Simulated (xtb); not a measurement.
xtb input (GFN1-xTB):

```bash
xtb mol.xyz --gfn 1 --opt tight --chrg 1 --uhf 0
```
mol.xyz:
```
6

Al     0.00014859    -0.10214327     0.06835206
C     -0.00216366     1.48733853    -0.99529469
H     -0.73084970     2.18583221    -0.57908772
H     -0.27443525     1.22291216    -2.01903874
H      0.99752483     1.92570497    -0.97157135
F      0.00209004    -1.43673534     0.96143213
```

Output:

```
           -------------------------------------------------
          |                Calculation Setup                |
           -------------------------------------------------

           -------------------------------------------------
          |                 G F N 1 - x T B                 |
           -------------------------------------------------

        Reference                      10.1021/acs.jctc.7b00118
      * Hamiltonian:
        H0-scaling (s, p, d)           1.850000    2.250000    2.000000
        zeta-weighting                 0.000000
      * Dispersion:
        s8                             2.400000
        a1                             0.630000
        a2                             5.000000
        s9                             0.000000
      * Repulsion:
        kExp                           1.500000
        rExp                           1.000000
      * Coulomb:
        alpha                          2.000000
        third order                    atomic
        anisotropic                    false
      * Halogen bond correction:
        rad-scale                      1.300000
        damping                        0.440000

          ...................................................
          :                      SETUP                      :
          :.................................................:
          :  # basis functions                  24          :
          :  # atomic orbitals                  23          :
          :  # shells                           13          :
          :  # electrons                        16          :
          :  # halogen bonds                     0          :
          :  max. iterations                   250          :
          :  Hamiltonian                  GFN1-xTB          :
          :  restarted?                      false          :
          :  GBSA solvation                  false          :
          :  PC potential                    false          :
          :  electronic temp.          300.0000000     K    :
          :  accuracy                    1.0000000          :
          :  -> integral cutoff          0.2500000E+02      :
          :  -> integral neglect         0.1000000E-07      :
          :  -> SCF convergence          0.1000000E-05 Eh   :
          :  -> wf. convergence          0.2000000E-04 e    :
          :  Broyden damping             0.4000000          :
          :  net charge                          1          :
          :  unpaired electrons                  0          :
          ...................................................

 iter      E             dE          RMSdq      gap      omega  full diag
   1     -9.7544060 -0.975441E+01  0.639E+00    4.86       0.0  T
   2     -9.7784495 -0.240435E-01  0.351E+00    4.41       1.0  T
   3     -9.7743724  0.407707E-02  0.156E+00    4.72       1.0  T
   4     -9.7810466 -0.667421E-02  0.197E-01    4.57       1.0  T
   5     -9.7813839 -0.337281E-03  0.150E-01    4.54       1.0  T
   6     -9.7814683 -0.843640E-04  0.128E-02    4.56       3.2  T
   7     -9.7814699 -0.160085E-05  0.161E-03    4.55      25.3  T
[...]
         ::.................................................::
         :: SCC energy                -9.779668809887 Eh    ::
         :: -> electrostatic           0.141704733972 Eh    ::
         :: repulsion energy           0.069615640473 Eh    ::
         :: dispersion energy         -0.001116016709 Eh    ::
         :: halogen bond corr.         0.000000000000 Eh    ::
         :: add. restraining           0.000000000000 Eh    ::
         :: total charge               1.000000000000 e     ::
         :::::::::::::::::::::::::::::::::::::::::::::::::::::

           -------------------------------------------------
          |                Property Printout                |
           -------------------------------------------------

    * Orbital Energies and Occupations

         #    Occupation            Energy/Eh            Energy/eV
      -------------------------------------------------------------
         1        2.0000           -1.0576623             -28.7805
         2        2.0000           -0.8848384             -24.0777
         3        2.0000           -0.7850924             -21.3635
         4        2.0000           -0.7821231             -21.2827
         5        2.0000           -0.7821231             -21.2827
         6        2.0000           -0.7570920             -20.6015
         7        2.0000           -0.7570920             -20.6015
         8        2.0000           -0.7295432             -19.8519 (HOMO)
         9                         -0.5658351             -15.3972 (LUMO)
        10                         -0.3785946             -10.3021
        11                         -0.3785946             -10.3021
        12                         -0.3682923             -10.0217
        13                         -0.3517409              -9.5714
        14                         -0.3517409              -9.5714
        15                         -0.3115182              -8.4768
        16                         -0.3115182              -8.4768
        17                         -0.1623348              -4.4174
        18                         -0.1623348              -4.4174
        19                         -0.0615563              -1.6750
       ...                                ...                  ...
        23                          0.5542830              15.0828
      -------------------------------------------------------------
                  HL-Gap            0.1637081 Eh            4.4547 eV
             Fermi-level           -0.6476892 Eh          -17.6245 eV

  Mulliken/CM5 charges         n(s)   n(p)   n(d)
     1Al    0.80421  0.73119   1.243  0.668  0.285
     2C    -0.02335 -0.13287   1.074  2.949  0.000
     3H     0.14083  0.19587   0.859  0.000  0.000
     4H     0.14083  0.19587   0.859  0.000  0.000
     5H     0.14083  0.19587   0.859  0.000  0.000
     6F    -0.20336 -0.18593   1.761  5.443  0.000

Wiberg/Mayer (AO) data.
largest (>0.10) Wiberg bond orders for each atom

 ---------------------------------------------------------------------------
     #   Z sym  total        # sym  WBO       # sym  WBO       # sym  WBO
Note: The following floating-point exceptions are signalling: IEEE_DENORMAL
normal termination of xtb
 ---------------------------------------------------------------------------
     1  13 Al   2.555 --     6 F    1.246     2 C    1.113
     2   6 C    3.965 --     1 Al   1.113     5 H    0.907     4 H    0.907
                             3 H    0.907     6 F    0.130
     3   1 H    0.975 --     2 C    0.907
     4   1 H    0.975 --     2 C    0.907
     5   1 H    0.975 --     2 C    0.907
     6   9 F    1.385 --     1 Al   1.246     2 C    0.130
 ---------------------------------------------------------------------------

Topologies differ in total number of bonds
Writing topology from bond orders to xtbtopo.mol

 dipole moment from electron density (au)
     X       Y       Z
  -0.0024   1.6216  -1.0851  total (Debye):    4.959

           -------------------------------------------------
          |                Geometry Summary                 |
           -------------------------------------------------

      molecular mass/u    :       61.0144998
   center of mass at/Å    :        0.0001594      -0.1095668       0.0733197
  moments of inertia/u·Å² :        0.3307700E+01   0.1107206E+03   0.1107206E+03
rotational constants/cm⁻¹ :        0.5096482E+01   0.1522538E+00   0.1522538E+00

 * 5 selected distances

     #   Z          #   Z                                           value/Å
     1  13 Al       2   6 C                                       1.9364554 (max)
     2   6 C        3   1 H                                       1.0950126
     2   6 C        4   1 H                                       1.0950126 (min)
     2   6 C        5   1 H                                       1.0950126
     1  13 Al       6   9 F                                       1.5989928

 * 3 distinct bonds (by element types)

   Z      Z             #   av. dist./Å        max./Å        min./Å
   1 H    6 C           3     1.0950126     1.0950126     1.0950126
   6 C   13 Al          1     1.9364554     1.9364554     1.9364554
   9 F   13 Al          1     1.5989928     1.5989928     1.5989928

optimized geometry written to: xtbopt.xyz

           -------------------------------------------------
          | TOTAL ENERGY               -9.711169186123 Eh   |
          | GRADIENT NORM               0.000240915598 Eh/α |
          | HOMO-LUMO GAP               4.454723444546 eV   |
           -------------------------------------------------

------------------------------------------------------------------------
------------------------------------------------------------------------
 total:
 SCF:
 ANC optimizer:
```
